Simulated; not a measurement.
The numbers below are computed, except where a source is named.
All-electron atom: Sg II in [Rn] 5f14 6d2 7s2 7p1 (not the ground configuration). Code: a radial shooting solver on a logarithmic mesh with Libxc functionals. Model: non-relativistic Kohn-Sham, TPSS, spin-unpolarised, spherical densities, point nucleus; meta-GGA in the generalised Kohn-Sham scheme; relativity is left out, which matters for an element this heavy.

Local quantities along the radius. ELF = 1/(1 + alpha^2) is the electron localisation function; alpha = (tau - tau_W)/tau_unif compares the Pauli kinetic energy density with that of the uniform gas; -r V(r) is the screened charge that the Kohn-Sham potential presents (atomic units); 4 pi r^2 rho is in e/bohr.

r (bohr),ELF,alpha,-r V(r),4 pi r^2 rho
0.0009044,0.999,0.02680,105.5,7.330
0.001061,0.999,0.02802,105.4,9.764
0.001245,0.999,0.02953,105.2,12.93
0.001462,0.999,0.03141,105.1,17.01
0.001715,0.999,0.03378,104.9,22.20
0.002029,0.999,0.03696,104.7,29.07
0.002381,0.998,0.04089,104.4,37.17
0.002794,0.998,0.04604,104.1,46.91
0.003279,0.997,0.05292,103.8,58.32
0.003848,0.996,0.06232,103.3,71.25
0.004515,0.994,0.07548,102.9,85.29
0.005341,0.991,0.09557,102.3,100.5
0.006268,0.985,0.1243,101.7,114.2
0.007356,0.972,0.1683,100.9,125.9
0.008632,0.947,0.2377,100.1,134.3
0.01013,0.891,0.3494,99.13,138.2
0.01189,0.782,0.5275,98.03,137.8
0.01406,0.605,0.8083,96.69,134.0
0.0165,0.437,1.135,95.22,130.3
0.01937,0.346,1.376,93.58,130.4
0.02273,0.353,1.354,91.79,137.9
0.02667,0.450,1.105,89.80,153.8
0.03155,0.593,0.8285,87.45,175.9
0.03702,0.685,0.6782,84.96,194.4
0.04344,0.695,0.6626,82.16,202.5
0.05098,0.615,0.7909,79.04,197.2
0.05983,0.477,1.047,75.66,184.6
0.07021,0.393,1.242,72.06,177.4
0.08305,0.448,1.111,68.04,184.7
0.09746,0.583,0.8459,63.99,199.2
0.1144,0.658,0.7205,59.73,202.8
0.1342,0.593,0.8292,55.19,184.6
0.1575,0.419,1.177,50.51,157.3
0.1848,0.365,1.318,45.87,145.5
0.2187,0.532,0.9373,41.03,154.9
0.2566,0.692,0.6667,36.58,158.1
0.3011,0.690,0.6709,32.18,132.4
0.3534,0.461,1.080,27.91,90.07
0.4147,0.243,1.764,23.93,62.66
0.4905,0.414,1.189,20.21,61.05
0.5756,0.672,0.6991,16.88,66.00
0.6755,0.692,0.6674,13.81,59.43
0.7927,0.561,0.8852,11.07,43.63
0.9303,0.406,1.210,8.881,29.22
1.092,0.389,1.254,7.201,20.46
1.291,0.505,0.9898,5.849,14.83
1.515,0.566,0.8750,4.745,10.26
1.778,0.449,1.108,3.899,6.297
2.087,0.231,1.823,3.209,3.607
2.449,0.156,2.322,2.687,2.273
2.874,0.276,1.619,2.467,1.720
3.4,0.557,0.8917,2.177,1.323
3.99,0.675,0.6944,1.987,0.8965
4.682,0.588,0.8378,1.671,0.4802
5.494,0.336,1.405,1.504,0.2024
6.448,0.106,2.912,1.453,0.06760
7.566,0.019,7.201,1.355,0.01721
8.951,0.002,22.72,1.221,0.002897
10.5,0.000,83.74,1.119,0.0003652

On this mesh the ELF has minima near r = 0.019, 0.070, 0.18, 0.41, 1.1, 2.4 bohr, which separate the shells, and maxima near 0.043 (0.69), 0.11 (0.66), 0.26 (0.69), 0.68 (0.69), 1.5 (0.57), 4.0 (0.67).

Self-consistent cycle (total energy in hartree, residual of the potential): 1: -35926.08308, 7e+00; 2: -35927.71140, 4e+00; 3: -35928.14422, 1e+00; 4: -35928.14643, 8e-02; 5: -35928.14734, 2e-02; 6: -35928.14736, 1e-02; 7: -35928.14739, 1e-03; 8: -35928.14739, 2e-04; 9: -35928.14739, 7e-06.

The calculation behind this took 0.13 s of wall time on one thread (processor not recorded).
